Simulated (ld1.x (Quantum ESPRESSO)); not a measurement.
Logarithmic derivatives: bismuth (Bi), ultrasoft

ld1.x (Quantum ESPRESSO) 7.5 input, shortened:

```
&input
   title='Bi', zed=83., rel=1, dft='PZ', iswitch=3,
   config='[Xe] 4f14 5d10 6s2 6p2'
 /
 &inputp
   pseudotype=3, tm=.true., lloc=-1, rcloc=1.15,
   nlcc=.true.
 /
6
5S  1  0   2.00   0.00  1.05  1.20  0.0
6S  2  0   2.00   0.00  1.05  1.20  0.0
5P  2  1   6.00   0.00  1.20  1.40  0.0
6P  3  1   2.00   0.00  1.20  1.40  0.0
5D  3  2  10.00   0.00  1.10  1.15  0.0
5D  3  2   0.00  -2.05  1.10  1.15  0.0
 &test
   configts(1)='5s2 5p6 5d10 6s2 6p2'
 /
```

The phase is arctan(r·u′/u) with u = r·R(r), unwrapped; energies in Ry, scanned from -14 to 5 Ry. A pole is an energy at which the radial function vanishes at the test radius. The pseudo phase is shifted by a multiple of π to meet the all-electron one at the reference energy, and phase errors are pseudo minus all-electron; the curves can meet again beyond the range given. Levels narrower than the energy grid can be missing from the lists of poles.

```json
{"channel": "s", "radius (bohr)": "1.55", "reference energy (Ry)": "-1.65", "poles, all-electron": "-11.75", "poles, pseudo": "-13.66, -7.64", "unbroken range about the reference energy with phases within 0.05 rad": "-6.3 to -0.2", "phase error 1 Ry above the reference energy (rad)": "+0.038"}
{"channel": "p", "radius (bohr)": "1.55", "reference energy (Ry)": "-0.86", "poles, all-electron": "-6.60", "poles, pseudo": "-8.71, -7.17", "unbroken range about the reference energy with phases within 0.05 rad": "not even at the reference energy", "phase error 1 Ry above the reference energy (rad)": "+0.081"}
{"channel": "d", "radius (bohr)": "1.55", "reference energy (Ry)": "-2.60", "poles, all-electron": "-0.02", "poles, pseudo": "-1.91", "unbroken range about the reference energy with phases within 0.05 rad": "not even at the reference energy", "phase error 1 Ry above the reference energy (rad)": "-0.216"}
```

A Bessel basis up to 400 Ry misses an occupied level by 1.33 Ry, so cutoffs and ghosts were not judged. The potential misses its own reference levels by up to 26.1 eV, so it is not fit for use.

Phases in the d channel:

| E (Ry) | all-electron | pseudo |
| --- | --- | --- |
| -14.00 | 1.375 | 1.355 |
| -13.52 | 1.371 | 1.349 |
| -13.04 | 1.366 | 1.342 |
| -12.56 | 1.360 | 1.334 |
| -12.08 | 1.354 | 1.325 |
| -11.60 | 1.348 | 1.315 |
| -11.12 | 1.340 | 1.304 |
| -10.64 | 1.332 | 1.291 |
| -10.16 | 1.323 | 1.275 |
| -9.68 | 1.313 | 1.257 |
| -9.20 | 1.302 | 1.235 |
| -8.72 | 1.288 | 1.208 |
| -8.24 | 1.273 | 1.173 |
| -7.76 | 1.254 | 1.127 |
| -7.28 | 1.231 | 1.062 |
| -6.80 | 1.203 | 0.964 |
| -6.32 | 1.167 | 0.802 |
| -5.84 | 1.118 | 0.507 |
| -5.36 | 1.049 | -0.024 |
| -4.88 | 0.944 | -0.646 |
| -4.40 | 0.769 | -1.044 |
| -3.92 | 0.447 | -1.258 |
| -3.44 | -0.116 | -1.382 |
| -2.96 | -0.715 | -1.463 |
| -2.48 | -1.079 | -1.520 |
| -2.00 | -1.276 | -1.563 |
| -1.52 | -1.393 | -1.598 |
| -1.04 | -1.469 | -1.628 |
| -0.56 | -1.524 | -1.654 |
| -0.08 | -1.566 | -1.678 |
| 0.40 | -1.600 | -1.701 |
| 0.88 | -1.629 | -1.723 |
| 1.36 | -1.655 | -1.746 |
| 1.84 | -1.678 | -1.770 |
| 2.32 | -1.701 | -1.795 |
| 2.80 | -1.723 | -1.823 |
| 3.28 | -1.745 | -1.854 |
| 3.76 | -1.768 | -1.891 |
| 4.24 | -1.793 | -1.935 |
| 4.72 | -1.820 | -1.990 |

The run behind this took 1.6 s (wall time) on one thread (processor not recorded).
